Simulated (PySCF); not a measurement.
## Removing the step error of a finite difference

System: C$_{4}$H$_{9}$AlClF, singlet, at a GFN2-xTB geometry (such geometries of metal compounds can be far from the true shape), atoms displaced at random by about 0.03 Å a coordinate. Level: B3LYP/STO-3G, gradient (PySCF). Sums are taken with unrounded values, so a last digit can differ.

Central differences of the energy along x of atom 6 gave a gradient component of 0.089990 Eh/bohr at step 0.05 and 0.082271 Eh/bohr at step 0.2 (atomic units).

Question: Extrapolate to zero step.

Answer: The leading error of a symmetric difference goes as h², so A(h) = A0 + c h². Then c = (0.082271 - (0.089990))/(0.2² - 0.05²) = -0.206 (atomic units) and A0 = 0.089990 - c × 0.05² = 0.090504 Eh/bohr. The analytic value from the same program and level (with grid response) is 0.090502 Eh/bohr: the smaller step missed it by -0.000513, the extrapolation by 0.000002.
